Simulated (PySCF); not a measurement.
**²⁹Si chemical shifts**

PySCF 2.14.0 with density-fitted response routines calculation with PBE0/pcSseg-1 with gauge-including orbitals and geometry: GFN2-xTB; relativity neglected, one conformer, one averaged value for each set of equivalent atoms, gas phase.

Shieldings were converted by a linear fit to measured shifts: ²⁹Si: δ = 279.94 − 0.822σ (rms 8.9 ppm, 72 shifts, 25.8 ppm with the 6 outliers that the fit left out vs TMS, solution or neat liquid). Occasional misses reach two or three times the rms, and more in compound classes unlike the fitted ones.

Q: Give the ²⁹Si shifts of `C=CC[SiH2]S`, `C/N=C\C1=C[SiH2]S1`.

A: 
```csv
compound,environment,δ (ppm)
C=CC[SiH2]S,"silicon bonded to C, S, 2 H",-35.2
C/N=C\C1=C[SiH2]S1,"silicon bonded to C, S, 2 H, in a 4-membered ring",-32.7
```

Q: Match the shifts 4.4, -40.1, -75.7 ppm to `CC(C)S[SiH2]CC(F)(F)F`, `F[C@@H]([SiH3])[C@@H]1CCN1`, `CC(C)(CS)[Si@@H](F)C(F)F`.

A: 4.4: CC(C)(CS)[Si@@H](F)C(F)F (silicon bonded to 2 C, F, H); -40.1: CC(C)S[SiH2]CC(F)(F)F (silicon bonded to C, S, 2 H); -75.7: F[C@@H]([SiH3])[C@@H]1CCN1 (silicon bonded to C, 3 H).

Cost: 5 timed runs behind this (PBE0/pcSseg-1 NMR shielding; inputs of 13 to 21 atoms) took 32 s to 1.8 min of wall time each (median 93 s), on one thread of Arm Neoverse N1 or Intel Xeon at 2.5 GHz. The hosts were shared, so the times are rough.
